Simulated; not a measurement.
Charge is removed step by step from the 7s down level of Db, starting from [Rn] 5f14 6d3 7s(up 1, down 1). Calculated with a radial shooting solver on a logarithmic mesh with Libxc functionals: scalar-relativistic Kohn-Sham, PBE, spin-polarised, spherical densities, point nucleus; open shells are filled with parallel spins first (spin-orbit coupling, left out, can overturn this in heavy ions).

removed (e),E - E(0) (eV),eigenvalue (eV),E minus straight line (eV)
0,0.000,-5.519,0.000
0.125,0.732,-6.205,-0.314
0.25,1.551,-6.905,-0.541
0.375,2.458,-7.618,-0.680
0.5,3.455,-8.346,-0.729
0.625,4.543,-9.089,-0.686
0.75,5.726,-9.847,-0.549
0.875,7.004,-10.599,-0.318
1,8.367,-11.117,0.000

Removing the whole electron costs 8.367 eV by Delta-SCF, against 5.519 eV from minus the eigenvalue at the starting occupation. Slater's transition state (half an electron removed) gives 8.346 eV. Integrating minus the eigenvalue over the occupation (Janak's theorem) gives 8.370 eV. In this scalar-relativistic scheme the density is built from large components alone, so the theorem holds only approximately. The mean slope of the eigenvalue, de/dn, is 5.60 eV per electron.

Run times: 9 timed runs behind this took 0.48 to 0.6 s of wall time each (median 0.49 s), on one thread (processor not recorded).
